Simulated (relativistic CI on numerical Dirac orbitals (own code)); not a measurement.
## One change at a time: Bh CVII

Base calculation: Dirac-Coulomb-Breit CI, separate exchange-only KLI orbitals for each configuration, QED by a radiative potential.

Configurations in the expansion: 1s, 2s, 2p, 3s, 3p, 3d, 4s, 4p, 4d, 4f, 5s, 5p, 5d, 5f, 5g, 6s, 6p, 6d. Levels of other configurations are missing.

Variants: (1) QED terms removed; (2) non-relativistic limit. Shifts of the energy above 1s ²S1/2, in eV, for the lowest level and the first level of each name with at least 55 % of one term (blank where a level changes its place among those of its configuration and J or its character, or is not in the variant):

| Level | Base | Δ(1) | Δ(2) |
| --- | --- | --- | --- |
| 1s ²S1/2 | 0 | 0 | 0 |
| 2p ²P°1/2 | 139974 | +422 | -23175 |
| 2s ²S1/2 | 140213 | +358 | -23411 |
| 2p ²P°3/2 | 149799 | +429 | -33001 |
| 3p ²P°1/2 | 169137 | +445 | -30703 |
| 3s ²S1/2 | 169207 | +425 | -30772 |
| 3d ²D3/2 | 172061 | +452 | -33628 |
| 3p ²P°3/2 | 172068 | +446 | -33634 |
| 3d ²D5/2 | 172718 | +451 | -34285 |
| 4p ²P°1/2 | 178879 | +450 | -32873 |
| 4s ²S1/2 | 178907 | +442 | -32901 |
| 4d ²D3/2 | 180088 | +452 | -34082 |
| 4p ²P°3/2 | 180090 | +450 | -34084 |
| 4f ²F°5/2 | 180368 | +453 | -34362 |
| 4d ²D5/2 | 180369 | +452 | -34363 |
| 4f ²F°7/2 | 180498 | +452 | -34492 |
| 5p ²P°1/2 | 183202 | +451 | -33691 |
| 5s ²S1/2 | 183216 | +447 | -33705 |
| 5d ²D3/2 | 183809 | +452 | -34298 |
| 5p ²P°3/2 | 183810 | +451 | -34300 |
| 5f ²F°5/2 | 183953 | +453 | -34442 |
| 5d ²D5/2 | 183953 | +452 | -34442 |

Timing: 3 timed runs behind this took 0.44 to 4.5 s of wall time each, on one thread (processor not recorded).
